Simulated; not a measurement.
Values are calculated unless marked as measured or tabulated.
Species: O3+. Configuration: [He] 2s2 2p1. Code: a radial shooting solver on a logarithmic mesh with Libxc functionals. Model: non-relativistic Kohn-Sham, PBE, spin-polarised, spherical densities, point nucleus; open shells are filled with parallel spins first.

Normalised radial functions P(r) = r R(r), r in bohr:

r           2s up  2s down
0.006908   0.0775   0.0764
0.009362   0.1029   0.1015
0.01259    0.1348   0.1329
0.01706    0.1761   0.1736
0.02293    0.2255   0.2223
0.03108    0.2855   0.2815
0.04179    0.3505   0.3455
0.05618    0.4159   0.4100
0.07614    0.4710   0.4642
0.1024     0.4932   0.4860
0.1387     0.4553   0.4484
0.1865     0.3285   0.3229
0.2528     0.0837   0.0811
0.3399    -0.2574  -0.2556
0.457     -0.6407  -0.6330
0.6193    -0.9606  -0.9493
0.8327    -1.0635  -1.0561
1.128     -0.8935  -0.8953
1.517     -0.5571  -0.5678
2.056     -0.2362  -0.2470
2.765     -0.0638  -0.0689

2s up: eigenvalue -80.664 eV, 1 radial node at r = 0.274 bohr, <r> = 0.973 bohr, 90 % of the charge inside 1.51 bohr. 2s down: eigenvalue -77.790 eV, 1 radial node at r = 0.273 bohr, <r> = 0.984 bohr, 90 % of the charge inside 1.53 bohr.

Cost: the run behind this took 0.08 s of wall time on one thread (processor not recorded).
